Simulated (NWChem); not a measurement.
Species: bifluoride (HF2 anion); SMILES of its parts F.[F-]

```xyz
3

F      0.0000     0.0000    -1.1503
H      0.0000     0.0000     0.0000
F      0.0000     0.0000     1.1503
```
Atoms are numbered in this order, from 1.

Program: NWChem. All runs use the structure optimised with B3LYP/def2-SVPD. Level: PBE0/Sadlej pVTZ; rows give the wavelength of the field.

```tsv
field	isotropic polarisability (bohr³)	anisotropy (bohr³)
static	16.6	5.6
1065 nm	16.8	5.7
589 nm	17.1	5.8
400 nm	17.9	6.1
```
